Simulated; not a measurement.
Reaction (redistribution): `O[SiH](Cl)O[SiH2]Cl` + `ClC[SiH2]Cl` → `O[SiH](Cl)CCl` + `Cl[SiH2]O[SiH2]Cl`

Gas-phase electronic energies from the program, PBE0-D4/def2-TZVP geometries. CBS: MP2 limit from def2 TZ/QZ plus the TZ coupled-cluster correction, frozen cores. Functionals use def2-TZVPP. B3LYP here is the variant with VWN-RPA as its local correlation; programs differ in this. One conformer a species, not always the lowest.

Is it downhill or uphill in electronic energy at CCSD(T)/CBS, and by how much? (Estimate.)

Computed: Uphill: ΔE = +12.6 kJ/mol.

What do these levels give: r2SCAN-D4, B3LYP-D4, B2PLYP, MP2/def2-TZVPP, MP2/def2-QZVPP, CCSD/CBS(def2)? (Estimate.)

The calculation gave: r2SCAN-D4 13.3, B3LYP-D4 12.5, B2PLYP 12.4, MP2/def2-TZVPP 12.5, MP2/def2-QZVPP 12.3, CCSD/CBS(def2) 12.5 kJ/mol.

Largest T1 diagnostic among the species: 0.011.

Wall times of runs on species here: PBE0-D4/def2-TZVP vibrational analysis (2 runs), 2 to 4 min each. They ran on 2 to 4 threads of Intel Xeon Platinum 8259CL (where recorded). Some shared hosts; development build.
